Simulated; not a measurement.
Consider the isomerisation: `C=C(C)BC` → `BC1(C)CC1`.

Program: an electronic-structure code. Geometries: PBE0-D4/def2-TZVP. ΔE: electronic, gas phase. CCSD(T)/CBS is the MP2 limit (def2-TZVPP, def2-QZVPP) plus CCSD(T) − MP2 in def2-TZVPP, frozen cores. DFT in def2-TZVPP. One conformer a species, not always the lowest.

Is it downhill or uphill in electronic energy at CCSD(T)/CBS, and by how much? (Best estimate.)

The calculation gave: Uphill: ΔE = +70.5 kJ/mol.

What do these levels give: PBE-D4, r2SCAN-D4, ωB97X-V, r2SCAN, SCS-MP2/def2-TZVPP, HF/CBS(def2)? (Best estimate.)

The program gave: PBE-D4 65.7, r2SCAN-D4 67.0, ωB97X-V 56.7, r2SCAN 67.1, SCS-MP2/def2-TZVPP 63.5, HF/CBS(def2) 83.5 kJ/mol.

Largest T1 diagnostic among the species: 0.010.

In def2-TZVPP, CCSD(T) changes the Hartree–Fock value by −14.2 kJ/mol (the triples alone add +0.2 kJ/mol) and MP2 changes it by −26.5 kJ/mol. From PBE to PBE0 (25 % exact exchange), in def2-TZVPP and without D4, ΔE moves by −6.6 kJ/mol.

Wall times of runs on species here (14 atoms): PBE-D4/def2-TZVPP single point (2 runs), 2.5 to 3.1 s each; CCSD(T)/def2-TZVPP single point (2 runs), 3 to 3.4 min each. They ran on 4 threads of Arm Neoverse V1 or Arm Neoverse V2. The hosts were shared with other jobs. The program was a development build.
